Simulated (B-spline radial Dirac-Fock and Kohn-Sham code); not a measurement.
## Magnetic form factor of the 4f shell of Pu⁴²⁺

System: the Pu⁴²⁺ ion, [Kr] 4d10 4f6.

Input of the calculation (task.json; shells as n, l, electrons):

```json
{"items": [{
  "Z": 94,
  "q": 42,
  "cfg": [[1, 0, 2], [2, 0, 2], [2, 1, 6], [3, 0, 2], [3, 1, 6], [3, 2, 10], [4, 0, 2], [4, 1, 6], [4, 2, 10], [4, 3, 6]],
  "A": 244,
  "rrms": 5.8948,
  "do": ["scatter"],
  "s": [0.0, 0.05, 0.1, 0.15, 0.2, 0.25, 0.3, 0.35, 0.4, 0.45, 0.5, 0.6, 0.7, 0.8, 0.9, 1.0, 1.1, 1.2, 1.4, 1.6, 1.8, 2.0, 2.5, 3.0, 3.5, 4.0, 5.0, 6.0],
  "pz": [0, 0.1, 0.2, 0.3, 0.4, 0.5, 0.6, 0.8, 1.0, 1.2, 1.4, 1.6, 1.8, 2.0, 2.5, 3.0, 4.0, 5.0, 7.0, 10.0, 15.0, 20.0, 30.0, 40.0, 60.0, 100.0],
  "hv_scatter": [1000, 2000, 5000, 10000, 17479.3, 50000, 500000, 1000000]
}]}
```

Run with: `python xray_run.py task.json out`

These are calculated numbers from a radial finite-basis atomic code; the model is relativistic Hartree-Fock (Dirac-Fock) wave functions, averaged over the configuration. ⟨j_K⟩ is the integral of the 4f radial density with the spherical Bessel function j_K(4πsr), s = sin θ/λ.

| s (Å⁻¹) | ⟨j0⟩ | ⟨j2⟩ | ⟨j4⟩ | ⟨j6⟩ |
| --- | --- | --- | --- | --- |
| 0 | 1.0000 | 0.0000 | 0.0000 | 0.0000 |
| 0.05 | 0.9981 | 0.0008 | 0.0000 | 0.0000 |
| 0.1 | 0.9924 | 0.0030 | 0.0000 | 0.0000 |
| 0.15 | 0.9831 | 0.0067 | 0.0000 | 0.0000 |
| 0.2 | 0.9701 | 0.0119 | 0.0001 | 0.0000 |
| 0.25 | 0.9536 | 0.0184 | 0.0001 | 0.0000 |
| 0.3 | 0.9339 | 0.0261 | 0.0003 | 0.0000 |
| 0.35 | 0.9111 | 0.0349 | 0.0005 | 0.0000 |
| 0.4 | 0.8854 | 0.0447 | 0.0008 | 0.0000 |
| 0.45 | 0.8571 | 0.0554 | 0.0013 | 0.0000 |
| 0.5 | 0.8265 | 0.0667 | 0.0019 | 0.0000 |
| 0.6 | 0.7596 | 0.0908 | 0.0038 | 0.0001 |
| 0.7 | 0.6870 | 0.1158 | 0.0067 | 0.0002 |
| 0.8 | 0.6112 | 0.1403 | 0.0106 | 0.0005 |
| 0.9 | 0.5346 | 0.1633 | 0.0157 | 0.0009 |
| 1 | 0.4593 | 0.1838 | 0.0220 | 0.0016 |
| 1.1 | 0.3871 | 0.2010 | 0.0293 | 0.0026 |
| 1.2 | 0.3193 | 0.2144 | 0.0375 | 0.0040 |
| 1.4 | 0.2012 | 0.2294 | 0.0557 | 0.0081 |
| 1.6 | 0.1093 | 0.2290 | 0.0743 | 0.0140 |

Radial moments of the shell: ⟨r²⟩ = 0.1030, ⟨r⁴⟩ = 0.01695, ⟨r⁶⟩ = 0.004097 in powers of bohr.
